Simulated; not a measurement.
Q: The mean radii <r> (bohr) of the occupied orbitals of an atom or ion are listed with their occupations. All-electron calculation, scalar-relativistic Kohn-Sham, Slater X-alpha with alpha = 0.554, spin-polarised, spherical densities, finite nucleus; Fermi nuclear charge, rms radius of each element as measured or else 0.836 A^(1/3) + 0.57 fm. Program: a radial shooting solver on a logarithmic mesh with Libxc functionals.

orbital  occ.      <r>
1s down     1  0.01241
1s up       1  0.01241
2s up       1  0.05207
2s down     1  0.05207
2p up       3  0.04942
2p down     3  0.04942
3s up       1   0.1346
3s down     1   0.1346
3p up       3   0.1403
3p down     3   0.1403
3d up       5   0.1281
3d down     5   0.1281
4s up       1   0.2897
4s down     1   0.2897
4p up       3   0.3150
4p down     3   0.3150
4d up       5   0.3259
4d down     5   0.3259
4f up       7   0.3171
4f down     7   0.3170
5s up       1   0.5909
5s down     1   0.5903
5p up       3   0.6694
5p down     3   0.6685
5d up       5   0.7773
5d down     5   0.7763
6s up       1    1.306
6s down     1    1.313
6p up       3    1.670
6p down     3    1.690
7s up       1    4.066
7s down     1    4.197
5f up       7    1.232
5f down     3    1.296

Name the element and its charge. Open shells, if any, are filled with parallel spins first.

A: Z = 98, californium, charge 0: Cf in [Rn] 5f10 7s2. The 1s radius gives Z: for a bare nucleus <r> = (2 gamma + 1)/(2Z) with gamma = sqrt(1 - (Z/c)^2), 0.01223 bohr for Z = 98, and screening makes it slightly larger (0.01241 here). The occupations add up to 98, and the charge is Z minus that.

Time and hardware: the calculation behind this needed 0.62 s of wall time on one thread (processor not recorded).
